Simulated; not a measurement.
Input (PBE/def2-TZVP):

Input:
```yaml
crystal:
  periodic: [false, false, false]
  atoms:
    - {symbol: F, position_ang: [-0.22002645, -1.07656163, 0.55314274]}
    - {symbol: O, position_ang: [0.12486585, 1.04975779, -0.56703464]}
    - {symbol: H, position_ang: [1.05379305, 1.18859440, -0.36058135]}
    - {symbol: H, position_ang: [-0.07248177, 0.10239789, -0.08142613]}
basis:
  gaussian:
    orbitals: def2-TZVP
hamiltonian:
  xc: {name: PBE}
total_charge: -1
relax: {f_tol: 0.003, max_steps: 100}
```

Output:

```
Functional definition: PBE
integrals: 0.01 GiB planned
395 factors; their error is unknown
mean field: 0.11 GiB planned
mean field evaluation 1: about -4793.8012 eV, gradient 2.9e1 eV
mean field evaluation 2: about -4789.7719 eV, gradient 6.0e1 eV
mean field evaluation 4: about -4794.9482 eV, gradient 2.1e0 eV
mean field evaluation 8: about -4794.9502 eV, gradient 1.6e-2 eV
mean field -4794.95021877 eV, -176.2111704058 hartree, gradient 1.3e-5 eV, S^2 0.000000; 0 other end points of the search recorded, 0 dependent functions left out
the calculation of the forces begins
reference -4794.95023615 eV, -176.2111710444 hartree; 10, 10 occupied and 64, 64 virtual orbitals, 395 factors
relax step   1: F+E_penalty+E_count = -4794.95021877 eV  Δ(F+E_penalty+E_count) = +0.000e0 eV  max|allowed force component| = 3.877e-1 eV/Å  Δτ_max = 0.0000 Å  (25 SCF iters, accepted)
these checks for a lower state are left out or cut short: starts, cluster_reference, orbital_swaps, neighbouring_geometries, increment
integrals: 0.01 GiB planned
395 factors; their error is unknown
mean field: 0.11 GiB planned
mean field evaluation 16: about -4794.9583 eV, gradient 6.3e-1 eV
mean field -4794.95473067 eV, -176.2113362150 hartree, gradient 1.5e-5 eV, S^2 0.000000; 0 other end points of the search recorded, 0 dependent functions left out
the calculation of the forces begins
reference -4794.95474813 eV, -176.2113368566 hartree; 10, 10 occupied and 64, 64 virtual orbitals, 395 factors
relax step   2: F+E_penalty+E_count = -4794.95473067 eV  Δ(F+E_penalty+E_count) = -4.512e-3 eV  max|allowed force component| = 2.358e-1 eV/Å  Δτ_max = 0.0057 Å  (30 SCF iters, accepted)
these checks for a lower state are left out or cut short: starts, cluster_reference, orbital_swaps, neighbouring_geometries, increment
integrals: 0.01 GiB planned
395 factors; their error is unknown
mean field: 0.11 GiB planned
mean field -4794.95665902 eV, -176.2114070806 hartree, gradient 1.5e-5 eV, S^2 0.000000; 0 other end points of the search recorded, 0 dependent functions left out
the calculation of the forces begins
reference -4794.95667653 eV, -176.2114077243 hartree; 10, 10 occupied and 64, 64 virtual orbitals, 395 factors
relax step   3: F+E_penalty+E_count = -4794.95665902 eV  Δ(F+E_penalty+E_count) = -1.928e-3 eV  max|allowed force component| = 1.181e-1 eV/Å  Δτ_max = 0.0063 Å  (30 SCF iters, accepted)
these checks for a lower state are left out or cut short: starts, cluster_reference, orbital_swaps, neighbouring_geometries, increment
integrals: 0.01 GiB planned
395 factors; their error is unknown
mean field: 0.11 GiB planned
mean field evaluation 32: about -4794.9612 eV, gradient 6.8e-1 eV
mean field -4794.95790566 eV, -176.2114528940 hartree, gradient 1.5e-5 eV, S^2 0.000000; 0 other end points of the search recorded, 0 dependent functions left out
the calculation of the forces begins
reference -4794.95792320 eV, -176.2114535383 hartree; 10, 10 occupied and 64, 64 virtual orbitals, 395 factors
relax step   4: F+E_penalty+E_count = -4794.95790566 eV  Δ(F+E_penalty+E_count) = -1.247e-3 eV  max|allowed force component| = 8.280e-2 eV/Å  Δτ_max = 0.0078 Å  (30 SCF iters, accepted)
these checks for a lower state are left out or cut short: starts, cluster_reference, orbital_swaps, neighbouring_geometries, increment
integrals: 0.01 GiB planned
395 factors; their error is unknown
mean field: 0.11 GiB planned
mean field -4794.95871369 eV, -176.2114825882 hartree, gradient 1.5e-5 eV, S^2 0.000000; 0 other end points of the search recorded, 0 dependent functions left out
the calculation of the forces begins
reference -4794.95873119 eV, -176.2114832314 hartree; 10, 10 occupied and 64, 64 virtual orbitals, 395 factors
relax step   5: F+E_penalty+E_count = -4794.95871369 eV  Δ(F+E_penalty+E_count) = -8.080e-4 eV  max|allowed force component| = 2.271e-2 eV/Å  Δτ_max = 0.0109 Å  (30 SCF iters, accepted)
these checks for a lower state are left out or cut short: starts, cluster_reference, orbital_swaps, neighbouring_geometries, increment
integrals: 0.01 GiB planned
395 factors; their error is unknown
mean field: 0.11 GiB planned
mean field -4794.95872878 eV, -176.2114831430 hartree, gradient 1.5e-5 eV, S^2 0.000000; 0 other end points of the search recorded, 0 dependent functions left out
the calculation of the forces begins
reference -4794.95874629 eV, -176.2114837864 hartree; 10, 10 occupied and 64, 64 virtual orbitals, 395 factors
relax step   6: F+E_penalty+E_count = -4794.95872878 eV  Δ(F+E_penalty+E_count) = -1.510e-5 eV  max|allowed force component| = 3.846e-3 eV/Å  Δτ_max = 0.0009 Å  (30 SCF iters, accepted)
these checks for a lower state are left out or cut short: starts, cluster_reference, orbital_swaps, neighbouring_geometries, increment
integrals: 0.01 GiB planned
395 factors; their error is unknown
mean field: 0.11 GiB planned
mean field -4794.95872984 eV, -176.2114831818 hartree, gradient 1.5e-5 eV, S^2 0.000000; 0 other end points of the search recorded, 0 dependent functions left out
the calculation of the forces begins
reference -4794.95874735 eV, -176.2114838252 hartree; 10, 10 occupied and 64, 64 virtual orbitals, 395 factors
relax step   7: F+E_penalty+E_count = -4794.95872984 eV  Δ(F+E_penalty+E_count) = -1.055e-6 eV  max|allowed force component| = 2.307e-4 eV/Å  Δτ_max = 0.0004 Å  (30 SCF iters, accepted)
integrals: 0.01 GiB planned
395 factors; their error is unknown
mean field: 0.11 GiB planned
mean field evaluation 64: about -4794.9627 eV, gradient 2.4e-1 eV
mean field -4794.95872984 eV, -176.2114831818 hartree, gradient 1.5e-5 eV, S^2 0.000000; 1 other end points of the search recorded, 0 dependent functions left out
the calculation of the forces begins
reference -4794.95874735 eV, -176.2114838252 hartree; 10, 10 occupied and 64, 64 virtual orbitals, 395 factors
Total energy: -4794.95874735 eV, -176.2114838252 hartree
Atom 0 at    -0.220027    -1.066212     0.547173 Å, force     0.000007     0.000060    -0.000033 eV/Å
Atom 1 at     0.121368     1.059113    -0.573510 Å, force    -0.000134    -0.000231     0.000092 eV/Å
Atom 2 at     1.058847     1.190138    -0.359913 Å, force     0.000145     0.000067     0.000006 eV/Å
Atom 3 at    -0.074037     0.081150    -0.069649 Å, force    -0.000018     0.000103    -0.000065 eV/Å
Dipole moment:     0.329646     0.233088    -0.032772 e Å
```
